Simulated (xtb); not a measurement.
ClCs, singlet, from a rough starting geometry (GFN-xTB shapes and energies of metal compounds can be far from the true ones).

The xtb input:
```
$ xtb mol.xyz --gfn 2 --opt vtight --json

# file mol.xyz
2

Cs    -0.87935062    -0.81101855    -0.80993756
Cl     0.96370766     0.81215548     0.85537582
```

**Question.** Predict the HOMO-LUMO gap from GFN2-xTB in xtb.

**Answer.** 1.78 eV

**Question.** Estimate the dipole moment that GFN2-xTB returns for this input.

**Answer.** 8.89 D

**Question.** What is the computed total energy at the end of the optimisation (GFN2-xTB)?

**Answer.** -4.797247 Ha
